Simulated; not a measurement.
All-electron atom: Nd V in [Xe] 4f1.5 5d0.5 (fractional occupations, a model configuration).

All-electron calculation, scalar-relativistic Kohn-Sham, SCAN, spin-polarised, spherical densities, finite nucleus; open shells are filled with parallel spins first (spin-orbit coupling, left out, can overturn this in heavy ions); meta-GGA in the generalised Kohn-Sham scheme; Fermi nuclear charge, rms radius 4.9123 fm. Program: a radial shooting solver on a logarithmic mesh with Libxc functionals.

Energy parts (eV):
part                      energy
total                 -261826.77
kinetic                278671.29
electron-nucleus      -632787.24
Hartree                 98310.14
exchange-correlation    -6020.96

Orbitals (lengths in bohr, moments of r in powers of bohr):
\begin{tabular}{lrrrrr}
orbital & occ. & eigenvalue (eV) & <1/r> & <r> & <r^2> \\ \hline
1s down & 1 & -43521.34 & 66.04 & 0.02363 & 0.0007601 \\
1s up & 1 & -43521.34 & 66.04 & 0.02363 & 0.0007601 \\
2s up & 1 & -7107.767 & 15.28 & 0.1009 & 0.01203 \\
2s down & 1 & -7107.727 & 15.28 & 0.1009 & 0.01203 \\
2p up & 3 & -6355.618 & 14.38 & 0.08881 & 0.009628 \\
2p down & 3 & -6355.585 & 14.38 & 0.08881 & 0.009628 \\
3s up & 1 & -1598.042 & 5.576 & 0.2659 & 0.08078 \\
3s down & 1 & -1597.368 & 5.578 & 0.2658 & 0.08073 \\
3p up & 3 & -1359.043 & 5.261 & 0.2643 & 0.08096 \\
3p down & 3 & -1358.349 & 5.263 & 0.2642 & 0.08090 \\
3d up & 5 & -1027.908 & 4.983 & 0.2419 & 0.06892 \\
3d down & 5 & -1027.326 & 4.985 & 0.2418 & 0.06884 \\
4s up & 1 & -367.2326 & 2.337 & 0.6039 & 0.4110 \\
4s down & 1 & -365.4932 & 2.336 & 0.6039 & 0.4110 \\
4p up & 3 & -287.9413 & 2.160 & 0.6378 & 0.4618 \\
4p down & 3 & -286.1765 & 2.159 & 0.6378 & 0.4620 \\
4d up & 5 & -174.8917 & 1.903 & 0.6950 & 0.5589 \\
4d down & 5 & -173.0562 & 1.902 & 0.6954 & 0.5597 \\
5s up & 1 & -86.7816 & 0.9556 & 1.388 & 2.155 \\
5s down & 1 & -85.6980 & 0.9509 & 1.394 & 2.172 \\
5p up & 3 & -65.3696 & 0.8411 & 1.558 & 2.722 \\
5p down & 3 & -64.3490 & 0.8380 & 1.562 & 2.735 \\
4f up & 1.5 & -53.8059 & 1.437 & 0.8766 & 0.9519 \\
5d up & 0.5 & -37.1280 & 0.6465 & 1.998 & 4.525 \\
\end{tabular}

The highest occupied level is 5d up at -37.128 eV. The density falls to 0.001 e/bohr^3 at r = 3.30 bohr. Spin moment in Bohr magnetons: 2. Summed over all electrons, <r^2> = 35.00 bohr^2, which gives a Langevin (diamagnetic) susceptibility term of -27.7 x 10^-6 cm^3/mol. The spin density at the nucleus is -0.351 e/bohr^3 (1s -0.006, 2s -0.285, 3s -3.950, 4s 0.945, 5s 2.945). The electron density at the nucleus is 4.722e+05 e/bohr^3 (large components only).

Empty levels of this run are not shown, since the potential may be unsettled where no density lies.

Timing: the run behind this took 0.31 s of wall time on one thread (processor not recorded).
